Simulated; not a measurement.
The uranium ion U62+, 30 electrons, occupied as [Ar] 3d10 4s2.

Calculated with a radial shooting solver on a logarithmic mesh with Libxc functionals: Dirac Kohn-Sham, PBE, spin-unpolarised, spherical densities, finite nucleus; Fermi nuclear charge, rms radius 5.8571 fm.

Energy parts (hartree):
| part | energy |
|---|---|
| total | -24753.1954 |
| kinetic | 30884.1210 |
| electron-nucleus | -59212.0945 |
| Hartree | 3903.0371 |
| exchange-correlation | -328.2590 |

Orbitals (lengths in bohr, moments of r in powers of bohr; <r^-3> diverges for s and p1/2):
| orbital | occ. | eigenvalue (hartree) | <r> | <r^-3> | <1/r> |
|---|---|---|---|---|---|
| 1s1/2 | 2 | -4392.573 | 0.01366 | - | 122.4 |
| 2s1/2 | 2 | -933.5114 | 0.05643 | - | 31.04 |
| 2p1/2 | 2 | -906.7771 | 0.04565 | - | 31.01 |
| 2p3/2 | 4 | -765.3987 | 0.05581 | 35550 | 22.85 |
| 3s1/2 | 2 | -332.5329 | 0.1445 | - | 11.53 |
| 3p1/2 | 2 | -320.6261 | 0.1354 | - | 11.44 |
| 3p3/2 | 4 | -286.5560 | 0.1523 | 9293 | 9.289 |
| 3d3/2 | 4 | -268.1356 | 0.1309 | 1660 | 9.164 |
| 3d5/2 | 6 | -261.0827 | 0.1360 | 1280 | 8.729 |
| 4s1/2 | 2 | -165.2110 | 0.2848 | - | 5.630 |

The highest occupied level is 4s1/2 at -4495.6 eV. The density falls to 0.001 e/bohr^3 at r = 0.70 bohr. For comparison, the ionisation energy in NIST's Atomic Spectra Database is 4513 eV (theoretical). In exact Kohn-Sham theory the highest level is minus the ionisation energy; the functional's error, spin-orbit coupling or QED terms that a run lacks, the filling of open shells and the uncertainty of a tabulated value can all part the two. The electron density at the nucleus is 6.143e+06 e/bohr^3.

The run behind this took 0.08 s on one thread (processor not recorded).
